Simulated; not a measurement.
Geometry optimisation, DFT PBE, scalar-relativistic, plane waves, PAW.

Input file:

```yaml
crystal:
  lattice:
    - [7.67918, 0.0, 0.0]
    - [0.0, 7.67918, 0.0]
    - [0.0, 0.0, 19.2555]
  atoms:
    - { symbol: H, position: [0.409392, 0.0, 0.0519332] }
    - { symbol: H, position: [0.090608, 0.0, 0.0519332] }
    - { symbol: H, position: [0.909392, 0.0, 0.0519332] }
    - { symbol: H, position: [0.590608, 0.0, 0.0519332] }
    - { symbol: H, position: [0.409392, 0.5, 0.0519332] }
    - { symbol: H, position: [0.090608, 0.5, 0.0519332] }
    - { symbol: H, position: [0.909392, 0.5, 0.0519332] }
    - { symbol: H, position: [0.590608, 0.5, 0.0519332] }
    - { symbol: Si, position: [0.25, 0.0, 0.0968814] }
    - { symbol: Si, position: [0.75, 0.0, 0.0968814] }
    - { symbol: Si, position: [0.25, 0.5, 0.0968814] }
    - { symbol: Si, position: [0.75, 0.5, 0.0968814] }
    - { symbol: Si, position: [0.25, 0.25, 0.1673807] }
    - { symbol: Si, position: [0.75, 0.25, 0.1673807] }
    - { symbol: Si, position: [0.25, 0.75, 0.1673807] }
    - { symbol: Si, position: [0.75, 0.75, 0.1673807] }
    - { symbol: Si, position: [0.0, 0.25, 0.2378801] }
    - { symbol: Si, position: [0.5, 0.25, 0.2378801] }
    - { symbol: Si, position: [0.0, 0.75, 0.2378801] }
    - { symbol: Si, position: [0.5, 0.75, 0.2378801] }
    - { symbol: Si, position: [0.0, 0.0, 0.3083794] }
    - { symbol: Si, position: [0.5, 0.0, 0.3083794] }
    - { symbol: Si, position: [0.0, 0.5, 0.3083794] }
    - { symbol: Si, position: [0.5, 0.5, 0.3083794] }
    - { symbol: Si, position: [0.25, 0.0969069, 0.3768014] }
    - { symbol: Si, position: [0.75, 0.0969069, 0.3768014] }
    - { symbol: Si, position: [0.25, 0.4030931, 0.3581055] }
    - { symbol: Si, position: [0.75, 0.4030931, 0.3581055] }
    - { symbol: Si, position: [0.2573904, 0.7509448, 0.4931318] }
    - { symbol: F, position: [0.078812, 0.8202831, 0.4661536] }
    - { symbol: F, position: [0.2865848, 0.5617843, 0.4661536] }
    - { symbol: F, position: [0.406585, 0.8708404, 0.4661536] }
    - { symbol: F, position: [0.2573904, 0.7509448, 0.5741476] }
basis:
  ecutwfc: 420.0
kpoints:
  mp_grid: { grid: [2, 2, 1] }
hamiltonian:
  xc: pbe
  pseudopotentials: { kind: paw, paw: { folder: soft_1 } }
scf:
  occupations: { method: fermi_dirac, width: 0.02 }
  lower_state_search: "off"
relax:
  f_tol: 0.03
  max_steps: 60
  adjacent_minimum: "off"
  constraints: [{ sites: [0, 1, 2, 3, 4, 5, 6, 7, 8, 9, 10, 11] }]
output:
  write_density: true
  write_potential: true
  elf: true
  volumetric_format: npy
```

Launched with:

```bash
$ dft run input.yaml --threads 2 --pin off --max-ram 5120MiB --backend cpu --events-out ev --progress --plain --runs-dir out
```

Task: Where does it end, and by what steps?

Result: The run converged. The force dipped under the threshold on the way, but the program's further checks kept it going. Limits of this set-up: coarse k mesh, slab without dipole correction, no dispersion correction for a molecule that may bind weakly. After 30 steps the energy has fallen by 1.564 eV; F32 moved furthest, 2.21 Å.

| step | energy less start (eV) | largest force component (eV/Å) | accepted |
| --- | --- | --- | --- |
| 0 | 0.0000 | 1.290 | yes |
| 2 | -1.1609 | 0.440 | yes |
| 4 | -1.4334 | 0.136 | yes |
| 6 | -1.5004 | 0.091 | yes |
| 8 | -1.5237 | 0.060 | yes |
| 10 | -1.5282 | 0.080 | yes |
| 12 | -1.5305 | 0.210 | yes |
| 14 | -1.5347 | 0.324 | yes |
| 16 | -1.5437 | 0.186 | yes |
| 18 | -1.5516 | 0.130 | yes |
| 20 | -1.5575 | 0.152 | yes |
| 22 | -1.5614 | 0.046 | yes |
| 24 | -1.5623 | 0.033 | yes |
| 26 | -1.5631 | 0.058 | yes |
| 28 | -1.5633 | 0.026 | yes |
| 30 | -1.5635 | 0.006 | yes |

```xyz
33
Lattice="7.6792 0.0000 0.0000 0.0000 7.6792 0.0000 0.0000 0.0000 19.2555" Properties=species:S:1:pos:R:3
H 3.144 0.000 1.000
H 0.696 0.000 1.000
H 6.983 0.000 1.000
H 4.535 0.000 1.000
H 3.144 3.840 1.000
H 0.696 3.840 1.000
H 6.983 3.840 1.000
H 4.535 3.840 1.000
Si 1.920 0.000 1.865
Si 5.759 0.000 1.865
Si 1.920 3.840 1.865
Si 5.759 3.840 1.865
Si 1.920 1.922 3.162
Si 5.760 1.922 3.164
Si 1.920 5.755 3.279
Si 5.759 5.754 3.279
Si 0.001 1.855 4.484
Si 3.839 1.855 4.483
Si 0.000 5.786 4.690
Si 3.839 5.786 4.690
Si -0.001 0.085 6.020
Si 3.840 0.085 6.021
Si -0.001 3.764 5.963
Si 3.839 3.763 5.961
Si 1.920 0.473 7.379
Si 5.759 0.474 7.381
Si 1.920 2.662 6.659
Si 5.758 2.654 6.648
Si 1.817 5.799 10.771
F 0.334 6.247 10.475
F 2.402 5.047 9.510
F 2.709 7.049 11.121
F 1.820 4.805 11.998
```

Time of the run: 7 min on 2 threads of Arm Neoverse V1 (shared host), peak memory 1.6 GiB.
